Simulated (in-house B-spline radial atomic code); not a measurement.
Radial electron density of No2+, [Xe] 4f13 5d10 5f14 6s2 6p6 8g1. Computed with an all-electron radial atomic-structure program (B-spline basis): Dirac-Hartree-Fock, average of configuration, Fermi nucleus of rms radius 5.89892 fm.

Columns: r (bohr), 4πr²n(r) (electrons per bohr), bar.

```
0.000196    4.748 #
0.000259    7.141 ##
0.000343    10.57 ##
0.000454     15.4 ###
  0.0006    22.06 #####
0.000794     31.2 #######
 0.00105    43.38 ##########
 0.00139    59.21 #############
 0.00184    78.88 #################
 0.00243    101.7 ######################
 0.00321      126 ############################
 0.00425    148.8 #################################
 0.00562    164.7 ####################################
 0.00744    169.3 #####################################
 0.00984    161.6 ####################################
   0.013    149.2 #################################
  0.0172      147 ################################
  0.0228    166.6 #####################################
  0.0301      195 ###########################################
  0.0398    200.1 ############################################
  0.0527    175.1 ######################################
  0.0697    168.5 #####################################
  0.0921    197.1 ###########################################
   0.122      186 #########################################
   0.161    136.4 ##############################
   0.213    142.2 ###############################
   0.282    139.5 ###############################
   0.373    78.75 #################
   0.493    55.72 ############
   0.653    54.17 ############
   0.863    36.68 ########
    1.14    21.22 #####
    1.51    10.57 ##
       2    3.536 #
    2.64   0.6699 
    3.49   0.0626 
    4.62  0.01653 
    6.11   0.0185 
    8.09 0.0008594 
    10.7  0.01892 
    14.1 0.004164 
    18.7  0.03072 
    24.8 0.0005231 
    32.7  0.06366 
    43.3  0.01014 
    57.3 6.085e-05 
    75.8 8.956e-09 
     100 4.733e-15
```

On this grid the curve has 8 maxima, near 0.00744, 0.0398, 0.0921, 0.213, 6.11, 10.7, 18.7, 32.7 bohr.

The 8g7/2 radial function P(r) = rR(r), positive near the nucleus, with its small component Q(r) (sign convention: Q ≈ (P' + κP/r)/2c):

| r (bohr) | P | Q |
| --- | --- | --- |
| 0.373 | 0.0003104 | 1.822e-05 |
| 0.653 | 0.0008596 | 2.753e-05 |
| 1.14 | 0.002646 | 5.469e-05 |
| 2 | 0.01355 | 0.0001775 |
| 3.49 | 0.07013 | 0.0004729 |
| 6.11 | 0.136 | 0.0002509 |
| 10.7 | -0.1375 | -0.0003072 |
| 18.7 | 0.1752 | 0.0001943 |
| 32.7 | -0.2523 | -0.0001089 |
| 57.3 | -0.007806 | 4.09e-06 |

Run time: the calculation behind this took 4.5 s on one thread (processor not recorded).
